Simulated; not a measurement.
Reactions of CH4ClFSn (`F[CH2][SnH2][Cl]`).

Program: an electronic-structure code. Geometries: PBE0-D4/def2-TZVP. ΔE: electronic, gas phase. CCSD(T)/CBS is the MP2 limit (def2-TZVPP, def2-QZVPP) plus CCSD(T) − MP2 in def2-TZVPP, frozen cores. This one scheme is used for every species. DFT in def2-TZVPP. def2 core potentials past Kr. For Br, Ga, Ge, Se, Sn outer-core shells are correlated without core-valence functions, which leaves a few kJ/mol of doubt a bond. Scalar relativity is left out up to krypton. Each species was taken in one conformer, which may not be the lowest.

```json
{"reaction": "`F[CH2][SnH2][Cl]` + H₂Se → `[Cl][SnH2][SeH]` + fluoromethane", "CCSD(T)/CBS(def2) (kJ/mol)": "?"}
{"reaction": "`F[CH2][SnH2][Cl]` + `C#[C][GaH2]` → `F[CH2][SnH3]` + `C#[C][GaH][Cl]`", "CCSD(T)/CBS(def2) (kJ/mol)": "-31"}
{"reaction": "`F[CH2][SnH2][Cl]` + H₂ → `[Cl][SnH3]` + fluoromethane", "CCSD(T)/CBS(def2) (kJ/mol)": "-51"}
{"reaction": "`F[CH2][SnH2][Cl]` + `[SiH3]OCCCl` → `[SiH3][O][SnH2][Cl]` + `FCCCCl`", "CCSD(T)/CBS(def2) (kJ/mol)": "?"}
{"reaction": "`F[CH2][SnH2][Cl]` + `[SiH3][NH][GeH3]` → `[Cl][SnH2][GeH3]` + `FCN[SiH3]`", "CCSD(T)/CBS(def2) (kJ/mol)": "-43"}
{"reaction": "`F[CH2][SnH2][Cl]` + `O=CCO` → `O=CCOCF` + `[Cl][SnH3]`", "CCSD(T)/CBS(def2) (kJ/mol)": "17"}
{"reaction": "`F[CH2][SnH2][Cl]` + HBr → `[Cl][SnH2][Br]` + fluoromethane", "CCSD(T)/CBS(def2) (kJ/mol)": "-141"}
{"reaction": "`F[CH2][SnH2][Cl]` + `FCS` → `FC[S][SnH2][Cl]` + fluoromethane", "CCSD(T)/CBS(def2) (kJ/mol)": "-100"}
{"reaction": "`F[CH2][SnH2][Cl]` + `CC(F)[SiH3]` → `[SiH3][SnH2][Cl]` + `CC(F)CF`", "CCSD(T)/CBS(def2) (kJ/mol)": "?"}
{"reaction": "`F[CH2][SnH2][Cl]` + `O=CCS` → `F[CH2][SnH2][SH]` + `O=CCCl`", "CCSD(T)/CBS(def2) (kJ/mol)": "47"}
```

Q: Fill in the missing values. (Best estimate.)

A: Computed: `F[CH2][SnH2][Cl]` + H₂Se → `[Cl][SnH2][SeH]` + fluoromethane: -118.5 kJ/mol; `F[CH2][SnH2][Cl]` + `[SiH3]OCCCl` → `[SiH3][O][SnH2][Cl]` + `FCCCCl`: -142.0 kJ/mol; `F[CH2][SnH2][Cl]` + `CC(F)[SiH3]` → `[SiH3][SnH2][Cl]` + `CC(F)CF`: -72.9 kJ/mol.

Largest T1 diagnostic: 0.014, for `O=CCS`.

Wall-clock times of runs on species here (2 to 12 atoms): PBE0-D4/def2-TZVPP single point (27 runs), 0.05 to 7 s each on 2 to 4 threads; CCSD(T)/def2-QZVPP single point (4 runs), 0.15 to 16 s each on 2 threads; MP2/def2-QZVPP single point (23 runs), 4.2 to 37 s each on 2 to 4 threads; PBE0-D4/def2-TZVP relaxation (27 runs), 0.15 to 91 s each on 2 to 4 threads; CCSD(T)/def2-TZVPP single point (27 runs), 0.1 s to 8 min each on 2 to 4 threads; PBE0-D4/def2-TZVP vibrational analysis (22 runs), 0.15 s to 3.2 min each on 2 to 4 threads. They ran on various AMD EPYC, Arm Neoverse and Intel Xeon processors (where recorded). Some hosts were shared with other jobs. The program was a development build.
